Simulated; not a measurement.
A made-up structure of CH3BS2, closed shell:

```
atom    x (Å)    y (Å)    z (Å)
  S1  -1.7442   0.3258   0.7966
  B2  -0.3614  -0.0795   0.5803
  C3   0.6898  -0.5038   0.3835
  S4   0.3499  -0.9681  -1.3249
  H5  -1.4545   1.6981   0.4696
  H6   1.5607  -0.6479   1.0498
  H7   0.9597   0.1753  -1.9548
```

It is relaxed with PBE-D4/def2-SVP and then PBE0-D4/def2-TZVP. Atoms count as bonded within 1.22 times the sum of their covalent radii (H–H: 0.88 Å). The end point is not checked to be a true minimum.

(1) Does its bonding change? (Judge from chemistry; the calculation decides.)

## Answers

(1) By the calculation: Yes. Formed: none; broken: B2–S4.

Where it ends: The first stage lowers the energy by 4.76 eV in 9 steps. It ends as CH₃BS₂ ([SH][B][CH][SH]):
```xyz
7
angstrom
S -2.0567 0.5604 0.9896
B -0.4580 -0.0017 0.6081
C 0.7731 -0.5456 0.2792
S 0.6404 -1.0813 -1.4081
H -1.8417 1.8630 0.7178
H 1.6763 -0.7365 0.8403
H 1.2667 -0.0584 -2.0268
```

Labels in which every atom is bracketed show which atoms are joined, not bond orders.

For scale, one of the runs: PBE0-D4/def2-TZVP relaxation, 154 basis functions, launched by `dft run in.yaml --threads 2 --pin off --events-out ev --progress --plain --max-ram 4352MiB`. The run took about 43 s on 2 CPU threads of an Arm Neoverse V1 (shared host).
